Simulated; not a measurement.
Reactions of GeH$_{6}$SSi, SMILES `[SiH3][GeH2][SH]`.

Computed with an electronic-structure code on PBE0-D4/def2-TZVP structures; ΔE is electronic, products minus reactants. CBS: MP2 limit from def2 TZ/QZ plus the TZ coupled-cluster correction, frozen cores. This one scheme is used for every species. DFT in def2-TZVPP. No spin–orbit coupling; open shells (•) take unrestricted orbitals. def2 core potentials past Kr. For Ga, Ge, In outer-core shells are correlated without core-valence functions, which leaves a few kJ/mol of doubt a bond. Scalar relativity is left out up to krypton. One conformer a species, not always the lowest.

| reaction | HF/CBS(def2) (kJ/mol) | r2SCAN-D4 (kJ/mol) | PBE0-D4 (kJ/mol) |
| --- | --- | --- | --- |
| `[SiH3][GeH2][SH]` → `[SH][GeH2]`• + `[SiH3]`• | 218 | 284 | 297 |
| `[SiH3][GeH2][SH]` + `C[C](=O)[GaH2]` → `C[SiH2][GeH2][SH]` + `O=[CH][GaH2]` | -1 | 1 | -1 |
| `[SiH3][GeH2][SH]` + `[CH3][InH][CH2]Cl` → `[CH3][InH][CH2][SiH3]` + `[SH][GeH2][Cl]` | -151 | -136 | -132 |
| `[SiH3][GeH2][SH]` → `[SH][GeH]` + SiH₄ | 90 | 122 | 124 |
| `[SiH3][GeH2][SH]` + H₂S → `[SH][GeH2][SH]` + SiH₄ | -42 | -32 | -28 |
| `[SiH3][GeH2][SH]` + `[SiH3][SiH2][GeH3]` → `[SiH3][GeH2][SiH2][SiH2][GeH3]` + H₂S | 39 | 11 | 7 |

Give the CCSD(T)/CBS values in the same order. (Estimate.)

The program gave: 316, -2, -136, 114, -30, 9 kJ/mol.

Largest T1 diagnostic: 0.017, for `C[C](=O)[GaH2]`.

Wall-clock times of runs on species here (3 to 17 atoms): PBE0-D4/def2-TZVPP single point (15 runs), 0.25 to 6.5 s each on 2 to 4 threads, plus one NVIDIA H100 GPU for one of the runs; PBE0-D4/def2-TZVP vibrational analysis (11 runs), 2.9 s to 2.8 min each on 2 to 4 threads. They ran on various AMD EPYC, Arm Neoverse and Intel Xeon processors (where recorded). Some hosts and some GPUs were shared, so the times are rough. The program was a development build.
